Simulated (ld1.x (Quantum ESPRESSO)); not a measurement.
## PBE PAW dataset for W (Z = 74), scalar-relativistic all-electron reference.

The input file (ld1.x (Quantum ESPRESSO) 7.5):

```
&input
   title='W', zed=74., rel=1, dft='PBE', iswitch=3,
   config='[Xe] 4f14 5d4 5f-2 6s0 6p0',
   nld=4, rlderiv=2.70, eminld=-6.0, emaxld=5.0, deld=0.02
 /
 &inputp
   pseudotype=3, lpaw=.true., tm=.true., lloc=-1, rcloc=1.90,
   nlcc=.true.,
   which_augfun='BESSEL', rmatch_augfun=1.60,
   file_pseudopw='W.UPF', file_wfcaegen='ae.wfc', file_wfcncgen='nc.wfc', file_beta='beta', file_chi='chi', file_wfcusgen='us.wfc'
 /
8
6S  1  0   0.00   0.00  1.50  2.10  0.0
6S  1  0   0.00   1.25  1.50  2.10  0.0
5P  2  1   6.00   0.00  1.60  1.90  0.0
6P  3  1   0.00   0.00  1.60  1.90  0.0
5D  3  2   4.00   0.00  2.20  2.50  0.0
5D  3  2   0.00   1.10  2.20  2.50  0.0
5F  4  3  -2.00   0.25  1.95  2.15  0.0
5F  4  3  -2.00   2.45  1.95  2.15  0.0
 &test
   configts(1)='5p6 5d4 6s0 6p0'
 /
```

Command:

```bash
ld1.x < W.in > W.out
```

The program printed (shortened: banner, matrices, multipoles, cross overlaps and the repeated all-electron block are left out):

```
Program LD1 v.7.5
     --------------------------- All-electron run ----------------------------

     W
     scalar relativistic calculation

     atomic number is 74.00
     dft =PBE   lsd =0 sic =0 latt =0  beta=0.20 tr2=1.0E-14
     Exchange-correlation= PBE
                           (   1   4   3   4   0   0   0)
     mesh =1273 r(mesh) =  99.08072 a.u. xmin = -7.00 dx = 0.01250
     1 Ry =  13.60569312 eV, c = 137.03599908

     n l     nl                  e(Ry)          e(Ha)          e(eV)
     1 0     1S 1( 2.00)     -5109.2247     -2554.6123    -69514.5431
     2 0     2S 1( 2.00)      -882.8080      -441.4040    -12011.2151
     2 1     2P 1( 6.00)      -772.1208      -386.0604    -10505.2384
     3 0     3S 1( 2.00)      -204.2277      -102.1138     -2778.6590
     3 1     3P 1( 6.00)      -171.4548       -85.7274     -2332.7612
     4 0     4S 1( 2.00)       -43.0716       -21.5358      -586.0191
     4 1     4P 1( 6.00)       -32.3236       -16.1618      -439.7848
     3 2     3D 1(10.00)      -133.7875       -66.8938     -1820.2720
     5 0     5S 1( 2.00)        -6.9935        -3.4968       -95.1520
     5 1     5P 1( 6.00)        -4.3584        -2.1792       -59.2991
     4 2     4D 1(10.00)       -18.7071        -9.3536      -254.5235
     4 3     4F 1(14.00)        -3.6229        -1.8114       -49.2918
     5 2     5D 1( 4.00)        -1.4612        -0.7306       -19.8810
     6 0     6S 1( 0.00)        -1.4174        -0.7087       -19.2846
     6 1     6P 1( 0.00)        -0.9551        -0.4776       -12.9953

     final scf error:  6.7E-15 reached in  31 iterations

     Etot =  -32283.230847 Ry,  -16141.615423 Ha, -439235.731921 eV

     Ekin =   35578.575131 Ry,   17789.287565 Ha,  484071.174984 eV
     Encl =  -79743.494040 Ry,  -39871.747020 Ha,-1084965.508470 eV
     Eh   =   12526.292180 Ry,    6263.146090 Ha,  170428.887365 eV
     Exc  =    -644.604117 Ry,    -322.302058 Ha,   -8770.285800 eV

     normalization and overlap integrals

     s(1S/1S) =  1.000000  <r> =   0.0183  <r2> =    0.0005  r(max) =   0.0115
     s(2S/2S) =  1.000000  <r> =   0.0776  <r2> =    0.0071  r(max) =   0.0653
     s(2P/2P) =  1.000000  <r> =   0.0694  <r2> =    0.0059  r(max) =   0.0541
     s(3S/3S) =  1.000000  <r> =   0.2010  <r2> =    0.0462  r(max) =   0.1842
     s(3P/3P) =  1.000000  <r> =   0.2013  <r2> =    0.0470  r(max) =   0.1842
     s(4S/4S) =  1.000000  <r> =   0.4495  <r2> =    0.2281  r(max) =   0.4204
     s(4P/4P) =  1.000000  <r> =   0.4780  <r2> =    0.2599  r(max) =   0.4419
     s(3D/3D) =  1.000000  <r> =   0.1824  <r2> =    0.0390  r(max) =   0.1490
     s(5S/5S) =  1.000000  <r> =   1.0673  <r2> =    1.2801  r(max) =   0.9593
     s(5P/5P) =  1.000000  <r> =   1.2474  <r2> =    1.7633  r(max) =   1.0870
     s(4D/4D) =  1.000000  <r> =   0.5113  <r2> =    0.3030  r(max) =   0.4531
     s(4F/4F) =  1.000000  <r> =   0.6077  <r2> =    0.4641  r(max) =   0.4310
     s(5D/5D) =  1.000000  <r> =   1.8770  <r2> =    4.1421  r(max) =   1.4673
     s(6S/6S) =  1.000000  <r> =   2.7963  <r2> =    8.7618  r(max) =   2.4804
     s(6P/6P) =  1.000000  <r> =   3.5109  <r2> =   13.8158  r(max) =   3.1063

     ------------------------ End of All-electron run ------------------------

     --------------------- Generating PAW atomic setup --------------------

      Generating local potential from pseudized AE potential:
      Matching radius rcloc =   1.9000

      Local pseudo, rcloc= 1.908 Estimated cut-off energy=     6.50 Ry

      Computing core charge for nlcc:

       r > 0.92 : true rho core
       r < 0.92 : rho core = a sin(br)/r    a=  26.45  b=   2.81

      Integrated core pseudo-charge :  12.80
      Wfc-us  6S rcutus= 2.108  Estimated cut-off energy=    26.87 Ry
      Wfc-us  6S rcutus= 2.108  Estimated cut-off energy=    12.47 Ry
      Wfc-us  5P rcutus= 1.908  Estimated cut-off energy=    23.40 Ry
      Wfc-us  6P rcutus= 1.908  Estimated cut-off energy=    43.20 Ry
      Wfc-us  5D rcutus= 2.512  Estimated cut-off energy=    18.65 Ry
      Wfc-us  5D rcutus= 2.512  Estimated cut-off energy=    15.83 Ry
      Wfc-us  5F rcutus= 2.162  Estimated cut-off energy=    31.33 Ry
      Wfc-us  5F rcutus= 2.162  Estimated cut-off energy=    35.37 Ry

     Required augmentation: BESSEL   radius:    1.600000
     Suggested rho cutoff for augmentation:  60.28 Ry

     Estimated PAW energy = -717.841781 Ryd

     ------------------- End of pseudopotential generation -------------------

     Computing logarithmic derivative in   2.69044

       Warning: n=1, l=0 expected 0 nodes, found 1
       Setting wfc to zero for this iteration
       (This warning will only be printed once per wavefunction)

       Zero norm: self consistency problem; state:  3 (l=  0, j=0.0)
     Computing logarithmic derivative in   2.69044
     Computing the partial wave expansion
     R is outside the sphere for l=    0 j= 0.00
     R is outside the sphere for l=    0 j= 0.00
     R is outside the sphere for l=    1 j= 0.00
     R is outside the sphere for l=    1 j= 0.00
     R is outside the sphere for l=    2 j= 0.00
     R is outside the sphere for l=    2 j= 0.00
     R is outside the sphere for l=    3 j= 0.00
     R is outside the sphere for l=    3 j= 0.00

     ---------------------- Testing the pseudopotential ----------------------

     W
     scalar relativistic calculation

     atomic number is 74.00   valence charge is 12.00
     dft = SLA  PW   PBX  PBC   lsd =0 sic =0 latt =0  beta=0.20 tr2=1.0E-14
     mesh =1273 r(mesh) =  99.08072 xmin = -7.00 dx = 0.01250

     n l     nl             e AE (Ry)        e PS (Ry)    De AE-PS (Ry)
     2 1     5P   1( 6.00)       -4.35840       -4.35840        0.00000
     3 2     5D   1( 4.00)       -1.46122       -1.46123        0.00000
     1 0     6S   1( 0.00)       -1.41739       -1.41739        0.00000
     3 1     6P   1( 0.00)       -0.95514       -0.95513       -0.00000

     eps = 6.4E-15  iter =  4

     Etot =  -32283.230847 Ry,  -16141.615423 Ha, -439235.731921 eV
     Etotps =  -717.841778 Ry,    -358.920889 Ha,   -9766.734947 eV

     Ekin =     186.270602 Ry,      93.135301 Ha,    2534.340655 eV
     Encl =    -320.417906 Ry,    -160.208953 Ha,   -4359.507700 eV
     Ehrt =      60.909638 Ry,      30.454819 Ha,     828.717845 eV
     Ecxc =    -644.604113 Ry,    -322.302057 Ha,   -8770.285748 eV
     (Ecc =     -26.129063 Ry,     -13.064531 Ha,    -355.504007 eV)

     ---------------------- End of pseudopotential test ----------------------
```

The ghost test of this file was not conclusive. Its overlap operator is not positive definite in a basis up to 400 Ry (lowest eigenvalue s -0.03, p -15.31), so the file is unfit for use: the generalised eigenproblem breaks down once the basis is large enough, and its test numbers describe a broken file.

Generation and configuration tests took about 3.5 s on one core of a shared server CPU.

Transferability test of the new file with ld1.x, input:

```
&input
   title='W', zed=74., rel=1, dft='PBE', iswitch=2,
   config='[Xe] 4f14 5d4 5f-2 6s0 6p0'
 /
 &test
   file_pseudo='W.UPF', nconf=8,
   configts(1)='5p6 5d4 6s0 6p0',
   configts(2)='5p6 5d4 6s2 6p0',
   configts(3)='5p6 5d4 6s1 6p0',
   configts(4)='5p6 5d3 6s0 6p0',
   configts(5)='5p6 5d5 6s1 6p0',
   configts(6)='5p6 5d2 6s0 6p0',
   configts(7)='5p6 5d5 6s0 6p0',
   configts(8)='5p6 5d4 6s0 6p1'
 /
```

```bash
ld1.x < W.test.in > W.test.out
```

Pseudopotential blocks of its output, shortened (energy terms left out; the distinct warnings before each block abridged to one line each):

```
     Warning: n=1, l=0 expected 0 nodes, found 1
     ---------------------- Testing the pseudopotential ----------------------

     n l     nl             e AE (Ry)        e PS (Ry)    De AE-PS (Ry)
     2 1     5P   1( 6.00)       -4.35840       -4.35840        0.00000
     3 2     5D   1( 4.00)       -1.46122       -1.46123        0.00000
     1 0     6S   1( 0.00)       -1.41739       -1.41739        0.00000
     3 1     6P   1( 0.00)       -0.95514       -0.95513       -0.00000

     eps = 6.3E-15  iter =  4

     Etot =  -32283.230847 Ry,  -16141.615423 Ha, -439235.731921 eV
     Etotps =  -717.841778 Ry,    -358.920889 Ha,   -9766.734947 eV

     ---------------------- End of pseudopotential test ----------------------

          BEWARE! Errors in PS-KS equations
     Warning: n=2, l=1 expected 0 nodes, found 1
     Warning: n=3, l=1 expected 1 nodes, found 3
     Warning: n=3, l=2 expected 0 nodes, found 1
     ---------------------- Testing the pseudopotential ----------------------

     n l     nl             e AE (Ry)        e PS (Ry)    De AE-PS (Ry)
     2 1     5P   1( 6.00)       -3.17526       -5.04930        1.87404  !
     3 2     5D   1( 4.00)       -0.32927       -0.60308        0.27380  !
     1 0     6S   1( 2.00)       -0.41988       -0.41988        0.00000
     3 1     6P   1( 0.00)       -0.10005       -0.10005        0.00000

     eps = 3.3E-16  iter = 17

     Etot =  -32285.036163 Ry,  -16142.518081 Ha, -439260.294495 eV
     Etotps =  -660.384772 Ry,    -330.192386 Ha,   -8984.992550 eV
     dEtot_ae =      -1.805316 Ry
     dEtot_ps =      57.457006 Ry,   Delta E=     -59.262322 Ry

     ---------------------- End of pseudopotential test ----------------------

          BEWARE! Errors in PS-KS equations
     ---------------------- Testing the pseudopotential ----------------------

     n l     nl             e AE (Ry)        e PS (Ry)    De AE-PS (Ry)
     2 1     5P   1( 6.00)       -3.72754       -4.35840        0.63086  !
     3 2     5D   1( 4.00)       -0.86192       -1.46122        0.59930  !
     1 0     6S   1( 1.00)       -0.89530       -0.89530        0.00000
     3 1     6P   1( 0.00)       -0.50053       -0.40600       -0.09452  !

     eps = 9.1E-15  iter = 37

     Etot =  -32284.383265 Ry,  -16142.191633 Ha, -439251.411371 eV
     Etotps =  -718.737072 Ry,    -359.368536 Ha,   -9778.916041 eV
     dEtot_ae =      -1.152418 Ry
     dEtot_ps =      -0.895294 Ry,   Delta E=      -0.257124 Ry

     ---------------------- End of pseudopotential test ----------------------

          ---------------------- Testing the pseudopotential ----------------------

     n l     nl             e AE (Ry)        e PS (Ry)    De AE-PS (Ry)
     2 1     5P   1( 6.00)       -5.27905       -5.28820        0.00915  !
     3 2     5D   1( 3.00)       -2.28639       -2.29009        0.00370
     1 0     6S   1( 0.00)       -2.08186       -2.08186        0.00000
     3 1     6P   1( 0.00)       -1.53018       -1.53018        0.00000

     eps = 2.4E-15  iter = 16

     Etot =  -32281.365306 Ry,  -16140.682653 Ha, -439210.349951 eV
     Etotps =  -715.974499 Ry,    -357.987250 Ha,   -9741.329318 eV
     dEtot_ae =       1.865540 Ry
     dEtot_ps =       1.867279 Ry,   Delta E=      -0.001739 Ry

     ---------------------- End of pseudopotential test ----------------------

          BEWARE! Errors in PS-KS equations
     ---------------------- Testing the pseudopotential ----------------------

     n l     nl             e AE (Ry)        e PS (Ry)    De AE-PS (Ry)
     2 1     5P   1( 6.00)       -3.04333       -3.55745        0.51412  !
     3 2     5D   1( 5.00)       -0.24382       -0.74552        0.50171  !
     1 0     6S   1( 1.00)       -0.37816       -0.37816        0.00000
     3 1     6P   1( 0.00)       -0.08390       -0.06699       -0.01691  !

     eps = 2.2E-15  iter = 24

     Etot =  -32284.923063 Ry,  -16142.461532 Ha, -439258.755698 eV
     Etotps =  -719.312675 Ry,    -359.656338 Ha,   -9786.747520 eV
     dEtot_ae =      -1.692216 Ry
     dEtot_ps =      -1.470897 Ry,   Delta E=      -0.221319 Ry

     ---------------------- End of pseudopotential test ----------------------

          ---------------------- Testing the pseudopotential ----------------------

     n l     nl             e AE (Ry)        e PS (Ry)    De AE-PS (Ry)
     2 1     5P   1( 6.00)       -6.29280       -6.31727        0.02447  !
     3 2     5D   1( 2.00)       -3.19760       -3.21020        0.01260  !
     1 0     6S   1( 0.00)       -2.80919       -2.80919        0.00000
     3 1     6P   1( 0.00)       -2.17107       -2.24596        0.07490  !

     eps = 1.5E-15  iter = 19

     Etot =  -32278.630320 Ry,  -16139.315160 Ha, -439173.138561 eV
     Etotps =  -713.231267 Ry,    -356.615633 Ha,   -9704.005741 eV
     dEtot_ae =       4.600527 Ry
     dEtot_ps =       4.610512 Ry,   Delta E=      -0.009984 Ry

     ---------------------- End of pseudopotential test ----------------------

          ---------------------- Testing the pseudopotential ----------------------

     n l     nl             e AE (Ry)        e PS (Ry)    De AE-PS (Ry)
     2 1     5P   1( 6.00)       -3.56129       -3.55745       -0.00384
     3 2     5D   1( 5.00)       -0.74575       -0.74552       -0.00023
     1 0     6S   1( 0.00)       -0.83049       -0.83049        0.00000
     3 1     6P   1( 0.00)       -0.46085       -0.45912       -0.00173

     eps = 4.8E-15  iter = 12

     Etot =  -32284.323829 Ry,  -16142.161914 Ha, -439250.602700 eV
     Etotps =  -718.934515 Ry,    -359.467257 Ha,   -9781.602380 eV
     dEtot_ae =      -1.092982 Ry
     dEtot_ps =      -1.092736 Ry,   Delta E=      -0.000246 Ry

     ---------------------- End of pseudopotential test ----------------------

          ---------------------- Testing the pseudopotential ----------------------

     n l     nl             e AE (Ry)        e PS (Ry)    De AE-PS (Ry)
     2 1     5P   1( 6.00)       -3.83659       -3.83381       -0.00278
     3 2     5D   1( 4.00)       -0.95514       -0.95325       -0.00188
     1 0     6S   1( 0.00)       -0.96177       -0.96177        0.00000
     3 1     6P   1( 1.00)       -0.55469       -0.55396       -0.00073

     eps = 3.7E-15  iter = 11

     Etot =  -32283.982473 Ry,  -16141.991236 Ha, -439245.958312 eV
     Etotps =  -718.593341 Ry,    -359.296671 Ha,   -9776.960484 eV
     dEtot_ae =      -0.751626 Ry
     dEtot_ps =      -0.751563 Ry,   Delta E=      -0.000063 Ry

     ---------------------- End of pseudopotential test ----------------------
```
